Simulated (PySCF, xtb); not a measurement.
Al(H)(F)2(AsH3) (AlAsF2H4), SMILES [AsH3].[F][AlH][F] (of its parts, which are bonded in the computed structure), neutral, multiplicity 1.

Harmonic wavenumbers (cm⁻¹) from GFN2-xTB (xtb 6.7.1) at its own minimum, in rising order: 50, 67, 108, 132, 176, 198, 227, 572, 608, 684, 843, 941, 985, 1013, 1904, 1935, 1989, 2022.

### Question
What does PBE-D3(BJ)/def2-SVP (PySCF 2.14.0) give at its own minimum? (Estimate from the structure and the level; the computed values follow.)

### Answer
37, 83, 92, 196, 238, 294, 317, 551, 649, 738, 884, 884, 976, 976, 1928, 2200, 2225, 2232. Paired by order, the mean absolute difference is 75 cm⁻¹ and the zero-point energies are 20.7 and 22.2 kcal/mol.
